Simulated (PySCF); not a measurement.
Electronic absorption of C6H12BP

C6H12BP.
SMILES: `B(C)(P1CCC=C1)C`

Method: PySCF, TDDFT B3LYP/def2-SVPD, vertical, gas phase, core orbitals frozen in the response. One conformer (not necessarily the lowest) at the PBE0-D3(BJ)/def2-SVP geometry, without solvent, vibrations or thermal averaging.

Task: Predict the UV-vis stick spectrum at this level.

Result: 

| state | E (eV) | ν̃ (cm⁻¹) | f | main configurations (H = HOMO, L = LUMO) |
| --- | --- | --- | --- | --- |
| S1 | 4.05 | 32640 | 0.053 | H→L (97%) |
| S2 | 4.89 | 39430 | 0.094 | H→L+1 (95%) |
| S3 | 5.16 | 41660 | 0.0036 | H→L+2 (98%) |
| S4 | 5.47 | 44150 | 0.010 | H→L+3 (96%) |
| S5 | 5.85 | 47150 | 0.111 | H-1→L (91%) |
| S6 | 5.89 | 47530 | 0.019 | H→L+4 (96%) |
| S7 | 6.22 | 50150 | 0.0023 | H-2→L (78%), H-3→L (15%) |
| S8 | 6.31 | 50880 | 0.0080 | H-3→L (74%), H-2→L (13%) |
| S9 | 6.34 | 51120 | 0.010 | H→L+5 (86%) |
| S10 | 6.53 | 52690 | 0.0037 | H→L+6 (91%) |

Triplets (Tamm–Dancoff): T1 3.18 eV, H→L (97%); T2 3.72 eV, H→L+1 (81%), H-1→L+1 (9%); T3 4.94 eV, H→L+3 (79%); T4 5.10 eV, H→L+2 (88%).

The lowest singlet lies at 4.05 eV (306 nm, ultraviolet) and is of moderate strength; its leading configuration is HOMO→LUMO (97%). The most intense listed level is S5 at 5.85 eV (212 nm, f = 0.111), 1.80 eV above S1. Löwdin shares by element: HOMO phosphorus 40%, carbon 26% or more, boron 13% (atoms not listed hold the other 20%); LUMO boron 39%, carbon 20% or more, phosphorus 19% (atoms not listed hold the other 21%). Of the 10 states listed, 6 reach f = 0.01 and none stays under 0.0005. Weighted by f, the mean energy of these states is 5.28 eV. The listed states span 2.49 eV, and the widest gap between neighbours is 0.84 eV (S1 to S2). All these states lie below the vertical ionisation energy of 7.67 eV (ΔSCF). The window holds the lowest 10 singlets.

The TDDFT B3LYP/def2-SVPD run behind this (20 atoms in its input) took 2.4 min of wall time on one thread of Arm Neoverse V2, with a peak memory of 1 GiB. The host was shared with other jobs.
